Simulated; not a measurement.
Input (LC-wPBE/def2-TZVPD):

Input:
```yaml
crystal:
  periodic: [false, false, false]
  atoms:
    - {symbol: Rh, position_ang: [0.35507883, -0.22253564, 0.37414544]}
    - {symbol: B, position_ang: [-0.82695769, 0.17328884, 1.58442982]}
    - {symbol: B, position_ang: [-0.53665604, 0.43992643, -1.30290341]}
    - {symbol: O, position_ang: [-1.14505985, 0.86850343, -2.28052212]}
basis:
  gaussian:
    orbitals: def2-TZVPD
hamiltonian:
  xc: {name: LC-wPBE}
total_charge: -1
output: {forces: true}
```

Output:

```
Functional definition: LC-wPBE
integrals: 0.07 GiB planned
868 factors; their error is unknown
integrals: 0.10 GiB planned
325 factors; integrals over basis functions are off by at most 7.8e-5 eV
mean field: 0.62 GiB planned
mean field evaluation 1: about -6403.6770 eV, gradient 4.5e1 eV
mean field evaluation 2: about -6392.8905 eV, gradient 9.9e1 eV
mean field evaluation 4: about -6407.8652 eV, gradient 6.3e0 eV
mean field evaluation 8: about -6407.9718 eV, gradient 3.6e-1 eV
mean field evaluation 16: about -6407.9746 eV, gradient 7.2e-3 eV
mean field -6407.97463885 eV, -235.4887244966 hartree, gradient 3.2e-5 eV, S^2 0.000000; 0 other end points of the search recorded, 0 dependent functions left out
the calculation of the forces begins
reference -6407.97463886 eV, -235.4887244968 hartree; 18, 18 occupied and 136, 136 virtual orbitals, 868 factors
Total energy: -6407.97463886 eV, -235.4887244968 hartree
Atom 0 at     0.355079    -0.222536     0.374145 Å, force    -0.749443     0.207705     1.075290 eV/Å
Atom 1 at    -0.826958     0.173289     1.584430 Å, force     0.872383    -0.285534    -0.940199 eV/Å
Atom 2 at    -0.536656     0.439926    -1.302903 Å, force    -0.208730     0.131291    -0.223319 eV/Å
Atom 3 at    -1.145060     0.868503    -2.280522 Å, force     0.085789    -0.053462     0.088228 eV/Å
Dipole moment:     1.058846    -0.584604     0.553347 e Å
```
